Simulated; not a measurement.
Mo(CH)Cl3 (CHCl3Mo). The state is a triplet with charge 0. Geometry PBE0-D4/def2-SVP, that of the neutral singlet; atoms count from 1.

```xyz
6

Mo   -0.1758   -0.3710    0.2545
C     0.4424    0.9331   -0.6406
H     0.8407    1.7738   -1.2175
Cl    0.9342   -0.2422    2.2159
Cl    0.3423   -2.1721   -1.0038
Cl   -2.3837    0.0784    0.3916
```

In the def2 sets Mo takes a core potential; there is no spin–orbit coupling. At PBE0-D4/def2-TZVP a singlet of charge 0 lies 2.38 eV below the triplet at the same geometry.

Q: Estimate the Mulliken populations from the PBE0/def2-TZVP orbitals of the program.

A: 
```tsv
atom	charge (e)	spin (α − β)	d electrons
Mo1	0.90	1.01	4.14
C2	-0.06	0.60	–
H3	0.20	-0.02	–
Cl4	-0.32	0.21	–
Cl5	-0.36	0.10	–
Cl6	-0.36	0.10	–
```
Mulliken values and Mayer orders depend strongly on the basis.

Q: Where does the spin sit?

A: Summed by element: Mo 1.01, C 0.60, H -0.02, Cl 0.40, of 2 unpaired in all. Largest on single atoms: Mo1 1.01, C2 0.60, Cl4 0.21.

Q: And the Mayer bond orders between bonded heavy atoms (over 0.3)?

A: Mo1–C2 2.10 (1.70 Å); Mo1–Cl4 1.19 (2.26 Å); Mo1–Cl5 1.17 (2.26 Å); Mo1–Cl6 1.17 (2.26 Å).
